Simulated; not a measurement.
The input (input.yaml):

```yaml
crystal:
  periodic: [false, false, false]
  atoms:
    - { symbol: "N", position_ang: [0.608969, 0.151064, 1.336435] }
    - { symbol: B, position_ang: [0.698204, -0.424694, 0.08451] }
    - { symbol: Al, position_ang: [-0.753064, -0.013097, -1.245437] }
    - { symbol: Cl, position_ang: [-0.924481, -0.702618, -3.201374] }
    - { symbol: Cl, position_ang: [-2.304768, 1.256757, -0.65452] }
    - { symbol: H, position_ang: [-0.158375, 0.786039, 1.6453] }
    - { symbol: H, position_ang: [1.305909, 0.00898, 2.098842] }
    - { symbol: H, position_ang: [1.619707, -1.119631, -0.119756] }
magnetization:
  spin_polarized: true
basis:
  gaussian: { orbitals: STO-3G }
hamiltonian:
  xc: r2scan
  dispersion: d4
neb:
  order_check: false
  images: 7
  f_tol: 0.05
  max_iterations: 29
  final_atoms:
    - { symbol: "N", position_ang: [0.71742142, -0.07690732, 1.06564142] }
    - { symbol: B, position_ang: [0.65770949, -1.18267403, -0.14282091] }
    - { symbol: Al, position_ang: [-0.67151271, -0.37118962, -1.35617312] }
    - { symbol: Cl, position_ang: [-1.60489638, -0.62575869, -3.21118965] }
    - { symbol: Cl, position_ang: [-1.15521148, 1.57037732, -0.45558768] }
    - { symbol: H, position_ang: [0.38298734, -0.4414655, 1.99776519] }
    - { symbol: H, position_ang: [0.07859775, 0.77500331, 0.79538041] }
    - { symbol: H, position_ang: [1.68700557, 0.29541452, 1.25098432] }
  initial_path:
    images:
      - { positions_ang: [[0.608969, 0.151064, 1.336435], [0.698204, -0.424694, 0.08451], [-0.753064, -0.013097, -1.245437], [-0.924481, -0.702618, -3.201374], [-2.304768, 1.256757, -0.65452], [-0.158375, 0.786039, 1.6453], [1.305909, 0.00898, 2.098842], [1.619707, -1.119631, -0.119756]] }
      - { positions_ang: [[0.68076885, 0.0802329, 1.34110265], [0.69267807, -0.47500764, 0.04688557], [-0.78061898, 0.01211728, -1.25953693], [-0.93821334, -0.69982539, -3.23859059], [-2.28253356, 1.35005417, -0.6309373], [-0.13308418, 0.53032325, 1.69608423], [1.22937499, 0.24393821, 1.89340448], [1.62372915, -1.0990328, 0.0955879]] }
      - { positions_ang: [[0.7525687, 0.0094018, 1.34577029], [0.68715214, -0.52532127, 0.00926113], [-0.80817395, 0.03733156, -1.27363686], [-0.95194569, -0.69703278, -3.27580718], [-2.26029912, 1.44335135, -0.6073546], [-0.10779337, 0.27460751, 1.74686846], [1.15284097, 0.47889642, 1.68796695], [1.62775131, -1.07843459, 0.31093181]] }
      - { positions_ang: [[0.82436855, -0.0614293, 1.35043794], [0.68162621, -0.57563491, -0.0283633], [-0.83572893, 0.06254584, -1.28773679], [-0.96567803, -0.69424017, -3.31302377], [-2.23806468, 1.53664852, -0.5837719], [-0.08250255, 0.01889176, 1.79765269], [1.07630696, 0.71385464, 1.48252943], [1.63177346, -1.05783639, 0.52627571]] }
      - { positions_ang: [[0.89616841, -0.1322604, 1.35510558], [0.67610028, -0.62594854, -0.06598773], [-0.86328391, 0.08776013, -1.30183672], [-0.97941038, -0.69144756, -3.35024036], [-2.21583024, 1.62994569, -0.5601892], [-0.05721174, -0.23682398, 1.84843691], [0.99977295, 0.94881285, 1.2770919], [1.63579562, -1.03723818, 0.74161961]] }
      - { positions_ang: [[0.85148166, -0.11842213, 1.28273954], [0.67150259, -0.76512991, -0.08519603], [-0.81534111, -0.02697731, -1.31542082], [-1.13578188, -0.67502534, -3.31547768], [-1.95067555, 1.6150536, -0.53403882], [0.05283803, -0.28798436, 1.88576898], [0.76947915, 0.90536046, 1.15666403], [1.64859811, -0.70407501, 0.86896079]] }
      - { positions_ang: [[0.80679491, -0.10458386, 1.2103735], [0.66690489, -0.90431129, -0.10440432], [-0.76739831, -0.14171475, -1.32900492], [-1.29215338, -0.65860312, -3.280715], [-1.68552086, 1.60016151, -0.50788844], [0.1628878, -0.33914474, 1.92310105], [0.53918535, 0.86190808, 1.03623616], [1.66140059, -0.37091183, 0.99630196]] }
      - { positions_ang: [[0.76210817, -0.09074559, 1.13800746], [0.66230719, -1.04349266, -0.12361261], [-0.71945551, -0.25645218, -1.34258902], [-1.44852488, -0.6421809, -3.24595232], [-1.42036617, 1.58526941, -0.48173806], [0.27293757, -0.39030512, 1.96043312], [0.30889155, 0.8184557, 0.91580828], [1.67420308, -0.03774865, 1.12364314]] }
      - { positions_ang: [[0.71742142, -0.07690732, 1.06564142], [0.65770949, -1.18267403, -0.14282091], [-0.67151271, -0.37118962, -1.35617312], [-1.60489638, -0.62575869, -3.21118965], [-1.15521148, 1.57037732, -0.45558768], [0.38298734, -0.4414655, 1.99776519], [0.07859775, 0.77500331, 0.79538041], [1.68700557, 0.29541452, 1.25098432]] }
```

Launched with:

```bash
$ dft run input.yaml --threads 1 --pin off --max-ram 2048MiB --backend cpu --events-out ev --progress --plain --runs-dir out
```

Hardware: 1 thread of Intel(R) Xeon(R) Platinum 8375C CPU @ 2.90GHz (Ice Lake) (shared host).

Roughly how long does this run take, and how much memory?

14 min, with a peak of 0.19 GiB, for 29 band iterations.
